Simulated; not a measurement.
Two structures of CH9AsBN, closed shell, reached by relaxing down either side of one saddle point (PBE0-D4/def2-TZVP). Energies are electronic, without zero-point energy. Basis: def2-TZVPP and def2-QZVPP; cores frozen in the correlated methods. Filled d shells of the heavier atoms are correlated. The def2 sets are not built for correlating such inner shells, so the correlated values are less sure here. Extrapolation: Hartree–Fock as exp(−7.88 √X), correlation as X^−2.97. First:

| atom | x (Å) | y (Å) | z (Å) |
| --- | --- | --- | --- |
| B1 | -1.4016 | 0.5864 | 0.8849 |
| N2 | -0.4514 | -0.4009 | 1.0828 |
| C3 | -0.2617 | -1.5954 | 0.2935 |
| H4 | -1.4338 | 1.5153 | 1.6384 |
| H5 | -2.1646 | 0.4787 | -0.0329 |
| H6 | 2.1336 | 1.0556 | -0.3926 |
| As7 | 1.1469 | 1.8127 | -1.2698 |
| H8 | 0.1913 | -0.3158 | 1.8553 |
| H9 | -0.9908 | -1.6044 | -0.5165 |
| H10 | 0.7401 | -1.6323 | -0.1456 |
| H11 | -0.4030 | -2.4997 | 0.8934 |
| H12 | 2.2059 | 2.0659 | -2.3368 |
| H13 | 0.6890 | 0.5339 | -1.9540 |

Second:

B1  (-0.616, 1.057, 0.281)
N2  (0.193, -0.227, 0.846)
C3  (-0.043, -1.494, 0.136)
H4  (-0.452, 1.930, 1.103)
H5  (-1.773, 0.719, 0.175)
H6  (1.184, -0.001, 0.820)
As7  (0.135, 1.730, -1.531)
H8  (-0.054, -0.338, 1.826)
H9  (0.232, -1.356, -0.908)
H10  (0.538, -2.307, 0.573)
H11  (-1.106, -1.723, 0.189)
H12  (1.622, 1.590, -1.187)
H13  (0.141, 0.421, -2.322)
(Å)

(1) Which bonds change from the first to the second?

(2) Give the saddle point's structure and its height above each. (To be estimated.)

T1 diagnostic: at most 0.012.

Answers

(1) CH₆BN ([BH2][NH][CH3]) + AsH₃ → BAsH₄ ([BH2][AsH2]) + CH₅N ([CH3][NH2]) (still joined by a long B–N bond); bonds formed: B1–As7, N2–H6; bonds broken: H6–As7; bonds weakened to dative contacts: B1–N2.

(2) By the calculation: 1.719 eV above the first and 1.826 eV above the second (CCSD(T) at an estimated basis limit (MP2 extrapolated from triple and quadruple zeta, plus CCSD(T) − MP2 in triple zeta)).
```
13
angstrom
B -0.7205 0.8680 0.3844
N 0.0867 -0.3412 0.8326
C -0.2418 -1.6711 0.3796
H -0.6860 1.8069 1.1265
H -1.7248 0.6317 -0.2260
H 0.5829 0.5156 -0.1883
As 0.4478 1.8467 -1.4197
H 0.5564 -0.2820 1.7210
H -0.3492 -1.6669 -0.7090
H 0.5513 -2.3777 0.6325
H -1.1869 -2.0335 0.8018
H 1.8974 2.0068 -0.9734
H 0.7869 0.6968 -2.3620
```

Labels in which every atom is bracketed show which atoms are joined, not bond orders.

For scale, one of the runs: CCSD(T)/def2-TZVPP, 267 basis functions, launched by `dft run in.yaml --threads 8 --pin off --events-out ev --progress --plain --max-ram 19148MiB`. Time: 110 s of wall clock on 8 CPU threads of an Arm Neoverse V2; the host was shared. Peak host memory: 7 GiB.
